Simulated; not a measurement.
Results of a calculation; reference values are marked as such.
Species: Tc II. Configuration: [Kr] 4d5 5s1 (the NIST ground configuration). Code: a radial shooting solver on a logarithmic mesh with Libxc functionals. Model: Dirac Kohn-Sham, RPBE, spin-unpolarised, spherical densities, finite nucleus; open shells fill j = l - 1/2 first; Fermi nuclear charge, rms radius 4.4112 fm.

Radial electron density D(r) = 4 pi r^2 rho(r):

```
   r/bohr * D(r) (the largest magnitude, 67.3, reaches the edge; | marks zero)
 0.003198 |     *
 0.004265 |        *
 0.005689 |            *
 0.007588 |                   *
  0.01012 |                          *
  0.01339 |                                  *
  0.01786 |                                         *
  0.02382 |                                            *
  0.03177 |                                          *
  0.04237 |                                      *
  0.05652 |                                      *
  0.07538 |                                              *
   0.1005 |                                                      *
   0.1341 |                                                 *
   0.1788 |                                     *
   0.2385 |                                   *
   0.3182 |                                          *
   0.4243 |                                  *
    0.566 |                 *
   0.7549 |         *
    1.007 |         *
    1.332 |       *
    1.777 |   *
     2.37 | *
    3.161 |*
    4.216 *
    5.623 *
    7.499 *
```

D(r) has 4 maxima, at r = 0.0242, 0.106, 0.329, 0.967 bohr, and minima at 0.0485, 0.213, 0.792 bohr, inside which lie 2.06, 11.14, 29.18 electrons.

Time and hardware: the calculation behind this took 0.16 s of wall time on one thread (processor not recorded).
